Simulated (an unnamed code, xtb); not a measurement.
CH5LiSSi: which of two structures lies lower

Structure I: `[Li][SiH2]SC`, a singlet. Structure II: a singlet given by its coordinates. Both are isolated molecules in the gas phase, relaxed with B3LYP-D3(BJ)/def2-SVP; the shapes shown needn't be the lowest conformers.

I (Å):

```xyz
9

C     1.4509    0.5631   -0.2187
Li   -2.6616   -0.3174    2.8355
S     0.2972   -0.3945    0.8403
Si   -1.2047    1.0900    1.4468
H    -0.4231    2.2374    2.0466
H    -1.7087    1.7064    0.1610
H     1.9110    1.3840    0.3513
H     2.2406   -0.1194   -0.5675
H     0.9238    0.9788   -1.0904
```

II (Å):

```xyz
9

C     1.0112    0.2029    0.5515
Li   -2.1943    0.8796    1.7483
S    -1.4006    2.6574    0.2877
Si    0.3619    1.8140   -0.0855
H    -1.6031   -0.5271    2.2993
H     1.3045    2.5363   -0.9847
H     1.9530    0.3787    1.1006
H     1.2433   -0.4603   -0.3003
H     0.2602   -0.2714    1.2150
```

Close contacts (Å): C1–Si4 1.85, Li2–S3 2.43, S3–Si4 1.99, C1–H7 1.10, C1–H8 1.10, C1–H9 1.11, Li2–H5 1.62, Si4–H6 1.49.

Problem. Which of the two would you expect CCSD(T)/def2-TZVP electronic energies to favour?

Solution. Structure I; the calculation gives E(II) − E(I) = +0.415 eV.

How the difference moves with the method:

| level | geometry | E(II) − E(I) (eV) | departure from the last row (eV) | job, with rough time for the two |
| --- | --- | --- | --- | --- |
| B3LYP-D3(BJ)/def2-SVP | B3LYP-D3(BJ)/def2-SVP | +0.072 | −0.343 | optimisation, 57 s |
| HF/def2-TZVP | B3LYP-D3(BJ)/def2-SVP | +0.231 | −0.184 | part of the CCSD(T) run |
| MP2/def2-TZVP | B3LYP-D3(BJ)/def2-SVP | +0.322 | −0.092 | part of the CCSD(T) run |
| CCSD(T)/def2-TZVP | B3LYP-D3(BJ)/def2-SVP | +0.415 |  | single point, 38 s |

The levels shown agree on the order. The largest departure from CCSD(T)/def2-TZVP is that of B3LYP-D3(BJ)/def2-SVP, 0.343 eV. Levels run at GFN2-xTB geometries aren't shown.

With harmonic frequencies from B3LYP-D3(BJ)/def2-SVP (ideal gas, rigid rotor, one conformer each, 298.15 K, 1 atm): the zero-point term adds −0.104 eV; ΔH is +0.318 and ΔG +0.324 eV.

The correlated steps freeze 11 core orbitals; the last core shell of Li is correlated, in a basis made for valence electrons. Programs: unnamed code; the last row on 2 threads of Arm Neoverse V1 on a shared host.
